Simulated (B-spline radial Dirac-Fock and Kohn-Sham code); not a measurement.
**6s photoionisation of Lr⁺ near threshold**

System: lawrencium as Lr⁺, [Rn] 5f14 6d2 (not the ground configuration). The computed 6s threshold is 85.12 eV; without correlation, outer thresholds are uncertain by 1 to 2 eV. With an open shell the threshold is an average over the terms of the final ion.

The run's input, task.json:

```json
{"items": [{
  "Z": 103,
  "q": 1,
  "cfg": [[1, 0, 2], [2, 0, 2], [2, 1, 6], [3, 0, 2], [3, 1, 6], [3, 2, 10], [4, 0, 2], [4, 1, 6], [4, 2, 10], [4, 3, 14], [5, 0, 2], [5, 1, 6], [5, 2, 10], [5, 3, 14], [6, 0, 2], [6, 1, 6], [6, 2, 2]],
  "A": 266,
  "rrms": 5.9465,
  "do": ["binding", "quiet", "photo", "scan"],
  "hv": [21.22, 60, 200, 220.0, 457.0, 1253.6, 2500.0, 4440.0, 5414.7, 12100.0, 13900.0, 15000, 17479.3, 54100.0, 56000.0, 200000]
}]}
```

Command: `python xray_run.py task.json out`

The computed values come from a radial atomic solver: Dirac-Hartree-Slater photoionisation with all multipoles and Dirac-Fock thresholds. Interchannel coupling and autoionising resonances are not included, so magnitudes near threshold are approximate.

```tsv
kinetic energy (eV)	σ (Mb)	β
1.5	0.362	0.03
1.9	0.358	0.02
2.3	0.352	0.01
2.9	0.346	0.00
3.7	0.338	-0.01
4.6	0.328	-0.03
5.7	0.316	-0.05
7.2	0.302	-0.08
9.0	0.285	-0.11
11.2	0.266	-0.16
14.0	0.244	-0.21
17.5	0.219	-0.27
21.9	0.193	-0.35
27.4	0.166	-0.44
34.2	0.140	-0.53
42.8	0.116	-0.63
53.5	0.0942	-0.71
66.9	0.0761	-0.77
83.7	0.0612	-0.78
104.7	0.0492	-0.73
130.9	0.0393	-0.63
163.6	0.0314	-0.47
204.6	0.0253	-0.27
255.8	0.0204	-0.05
319.9	0.0161	0.17
400.0	0.0126	0.37
```

The cross section shows no minimum in this range. It is largest at the lowest energy, 0.362 Mb. β ranges from -0.78 (at 83.7 eV) to 0.37.
